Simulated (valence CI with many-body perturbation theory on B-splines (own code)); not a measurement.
## E1 transitions of Ac⁵⁷⁺

Computed by relativistic CI+MBPT: four valence electrons over a frozen Dirac-Fock core [Ar] 3d10, a basis of 11 s, 11 p, 10 d, 8 f, 5 g, 2 h functions for each j, with the one-electron correlation potential Σ1, the two-electron term Σ2, the three-electron term Σ3, Breit, model QED; selected CI, second order for the rest, scaled by the run's own slope (own B-spline code, finite nucleus).

No measured spectrum was set against this ion. As an estimate, large intervals hold to a few tenths of a per cent, small ones and those within an open d or f shell to about a per cent. Among the levels kept, up to 450 cm⁻¹ of a level comes from second order outside the variational space, and about a tenth of that is noise between levels of different J, which matters for small intervals.

Lines 151 to 200 of 580 in falling wavelength, among levels below 1211.8 eV, chosen from the strongest by gf and those to the six lowest levels. Wavelengths and rates use the calculated energies. Electric multipoles are in the length gauge, E1 and E2 with the static RPA response of the core. Weak lines are less certain than strong ones. Lines between different terms over intervals too small for the method are left out, as are lines whose strength nearly cancels. Where a level lies close to another of its J and parity, the split of strength between their lines is uncertain. The highest levels of a list are the least certain.

Levels are named by their leading jj configuration (3d3/2^4 stands for four electrons in 3d with j = 3/2), which in mixed levels can hold well under half, so a name can repeat and another be missing. Letters in brackets count levels of one name in rising energy.

```
λ vac (Å)                           Upper                           Lower   A (s⁻¹)  S (a.u.) with core polarisation  S without
    47.15  (4s 4p1/2 4d3/2 4d5/2) J=1 [b]  (4s 4p1/2 4p3/2 4d3/2) J=1 [c]  1.69e+11                         2.62e-02   2.75e-02
    47.09      (4s 4p1/2 4d5/2^2) J=3 [b]  (4s 4p1/2 4p3/2 4d5/2) J=3 [d]  1.76e+11                         6.33e-02   6.64e-02
    47.06      (4s 4p1/2 4d5/2^2) J=1 [a]      (4s 4p1/2 4p3/2 4d5/2) J=0  3.39e+11                         5.24e-02   5.48e-02
    47.05      (4s 4p3/2^2 4d5/2) J=3 [a]                (4s 4p3/2^3) J=2  8.20e+10                         2.95e-02   3.08e-02
    47.03  (4s 4p1/2 4p3/2 4f5/2) J=2 [b]  (4s 4p1/2 4p3/2 4d3/2) J=1 [d]  1.08e+11                         2.77e-02   2.90e-02
    47.00  (4s 4p1/2 4p3/2 4d5/2) J=3 [a]          (4s 4p1/2 4p3/2^2) J=3  1.05e+11                         3.75e-02   3.92e-02
    46.96  (4s 4p1/2 4p3/2 4f5/2) J=4 [c]  (4s 4p1/2 4p3/2 4d5/2) J=4 [a]  1.20e+11                         5.52e-02   5.77e-02
    46.95  (4s 4p1/2 4p3/2 4f7/2) J=4 [d]  (4s 4p1/2 4p3/2 4d5/2) J=3 [a]  1.06e+11                         4.86e-02   5.08e-02
    46.93  (4s 4p1/2 4d3/2 4d5/2) J=2 [b]  (4s 4p1/2 4p3/2 4d3/2) J=2 [b]  1.38e+11                         3.51e-02   3.68e-02
    46.92      (4s 4p1/2 4d5/2^2) J=1 [a]  (4s 4p1/2 4p3/2 4d5/2) J=1 [c]  5.35e+11                         8.19e-02   8.58e-02
    46.89          (4s^2 4d3/2 4d5/2) J=4          (4s^2 4p3/2 4d3/2) J=3  9.82e+10                         4.50e-02   4.72e-02
    46.81          (4s^2 4d3/2 4d5/2) J=3          (4s^2 4p3/2 4d3/2) J=2  1.34e+11                         4.75e-02   4.98e-02
    46.73      (4s 4p1/2 4d3/2 4d5/2) J=5      (4s 4p1/2 4p3/2 4d3/2) J=4  1.43e+11                         7.90e-02   8.27e-02
    46.72          (4s^2 4p3/2 4d5/2) J=2              (4s^2 4p3/2^2) J=2  4.22e+11                         1.06e-01   1.11e-01
    46.71  (4s 4p1/2 4d3/2 4d5/2) J=3 [a]  (4s 4p1/2 4p3/2 4d3/2) J=3 [a]  1.55e+11                         5.46e-02   5.71e-02
    46.66  (4s 4p1/2 4d3/2 4d5/2) J=3 [c]  (4s 4p1/2 4p3/2 4d3/2) J=2 [c]  1.42e+11                         4.99e-02   5.22e-02
    46.59              (4s^2 4d5/2^2) J=4          (4s^2 4p3/2 4d5/2) J=3  1.46e+12                         6.55e-01   6.85e-01
    46.55      (4s 4p1/2 4d5/2^2) J=3 [a]  (4s 4p1/2 4p3/2 4d5/2) J=4 [c]  8.82e+10                         3.08e-02   3.22e-02
    46.53          (4s 4p1/2 4d5/2^2) J=0  (4s 4p1/2 4p3/2 4d5/2) J=1 [b]  7.43e+11                         3.70e-02   3.87e-02
    46.52  (4s 4p1/2 4d3/2 4d5/2) J=1 [c]  (4s 4p1/2 4p3/2 4d3/2) J=1 [d]  2.70e+11                         4.02e-02   4.20e-02
    46.50              (4s^2 4d5/2^2) J=2          (4s^2 4p3/2 4d5/2) J=3  1.84e+11                         4.56e-02   4.77e-02
    46.45      (4s 4p1/2 4d5/2^2) J=4 [a]  (4s 4p1/2 4p3/2 4d5/2) J=3 [b]  4.00e+11                         1.78e-01   1.86e-01
    46.39      (4s 4p1/2 4d5/2^2) J=1 [b]  (4s 4p1/2 4p3/2 4d5/2) J=2 [c]  7.12e+11                         1.05e-01   1.10e-01
    46.37  (4s 4p1/2 4d3/2 4d5/2) J=4 [a]  (4s 4p1/2 4p3/2 4d3/2) J=3 [a]  1.90e+11                         8.41e-02   8.80e-02
    46.33  (4s 4p1/2 4d3/2 4d5/2) J=3 [c]  (4s 4p1/2 4p3/2 4d3/2) J=3 [b]  8.98e+10                         3.09e-02   3.23e-02
    46.31          (4s^2 4p1/2 4d5/2) J=2          (4s^2 4p1/2 4p3/2) J=2  9.26e+10                         2.27e-02   2.38e-02
    46.21  (4s 4p1/2 4p3/2 4f7/2) J=3 [e]  (4s 4p1/2 4p3/2 4d5/2) J=3 [a]  9.24e+10                         3.15e-02   3.30e-02
    46.21  (4s 4p1/2 4p3/2 4d5/2) J=2 [a]      (4s 4p1/2 4p3/2^2) J=2 [a]  4.28e+11                         1.04e-01   1.09e-01
    46.15          (4s^2 4d3/2 4d5/2) J=2          (4s^2 4p3/2 4d3/2) J=1  1.62e+11                         3.92e-02   4.11e-02
    46.11      (4s 4p1/2 4d5/2^2) J=1 [b]  (4s 4p1/2 4p3/2 4d5/2) J=1 [c]  2.40e+11                         3.49e-02   3.64e-02
    46.10  (4s 4p1/2 4d3/2 4d5/2) J=4 [b]      (4s 4p1/2 4p3/2 4d3/2) J=4  8.24e+10                         3.59e-02   3.75e-02
    46.10          (4s^2 4p1/2 4d5/2) J=3          (4s^2 4p1/2 4p3/2) J=2  5.62e+11                         1.90e-01   1.99e-01
    46.07  (4s 4p1/2 4d3/2 4d5/2) J=3 [a]  (4s 4p1/2 4p3/2 4d3/2) J=2 [a]  2.27e+11                         7.68e-02   8.04e-02
    46.06       (4p1/2^2 4p3/2 4d5/2) J=1           (4p1/2^2 4p3/2^2) J=0  4.27e+11                         6.17e-02   6.46e-02
    46.02      (4s 4p1/2 4d5/2^2) J=2 [a]  (4s 4p1/2 4p3/2 4d5/2) J=1 [a]  1.45e+11                         3.50e-02   3.66e-02
    46.00      (4s 4p1/2 4p3/2 4d5/2) J=0      (4s 4p1/2 4p3/2^2) J=1 [b]  6.89e+11                         3.31e-02   3.47e-02
    46.00  (4s 4p1/2 4p3/2 4d5/2) J=3 [b]          (4s 4p1/2 4p3/2^2) J=3  3.59e+11                         1.21e-01   1.26e-01
    45.98  (4s 4p1/2 4d3/2 4d5/2) J=2 [c]  (4s 4p1/2 4p3/2 4d3/2) J=2 [c]  1.10e+11                         2.64e-02   2.76e-02
    45.97          (4s 4p1/2 4d5/2^2) J=5  (4s 4p1/2 4p3/2 4d5/2) J=4 [b]  5.04e+11                         2.66e-01   2.78e-01
    45.97  (4s 4p1/2 4p3/2 4f5/2) J=2 [a]  (4s 4p1/2 4p3/2 4d3/2) J=2 [b]  2.31e+11                         5.53e-02   5.79e-02
    45.93      (4s 4p1/2 4d5/2^2) J=2 [b]  (4s 4p1/2 4p3/2 4d5/2) J=1 [b]  2.15e+11                         5.13e-02   5.37e-02
    45.87  (4s 4p1/2 4p3/2 4d5/2) J=2 [c]      (4s 4p1/2 4p3/2^2) J=1 [b]  1.04e+11                         2.48e-02   2.59e-02
    45.81  (4s 4p1/2 4d3/2 4d5/2) J=2 [c]  (4s 4p1/2 4p3/2 4d3/2) J=1 [b]  1.88e+11                         4.46e-02   4.67e-02
    45.73          (4s^2 4d3/2 4d5/2) J=2          (4s^2 4p3/2 4d3/2) J=2  3.54e+11                         8.34e-02   8.73e-02
    45.69          (4s 4p1/2^2 4d5/2) J=3          (4s 4p1/2^2 4p3/2) J=2  5.53e+11                         1.82e-01   1.90e-01
    45.65              (4s^2 4d5/2^2) J=0          (4s^2 4p3/2 4d5/2) J=1  1.47e+12                         6.89e-02   7.21e-02
    45.64      (4s 4p3/2^2 4d5/2) J=3 [b]                (4s 4p3/2^3) J=2  7.37e+10                         2.42e-02   2.53e-02
    45.59  (4s 4p1/2 4d3/2 4d5/2) J=2 [a]  (4s 4p1/2 4p3/2 4d3/2) J=2 [a]  3.10e+11                         7.26e-02   7.60e-02
    45.59  (4s 4p1/2 4p3/2 4f7/2) J=2 [c]  (4s 4p1/2 4p3/2 4d5/2) J=2 [a]  2.53e+11                         5.90e-02   6.18e-02
    45.54  (4s 4p1/2 4p3/2 4d5/2) J=2 [c]      (4s 4p1/2 4p3/2^2) J=2 [b]  1.38e+11                         3.22e-02   3.37e-02
```

Time and hardware: the calculation behind this took 2.3 min of wall time on one thread of Arm Neoverse V2. The host was shared with other jobs.
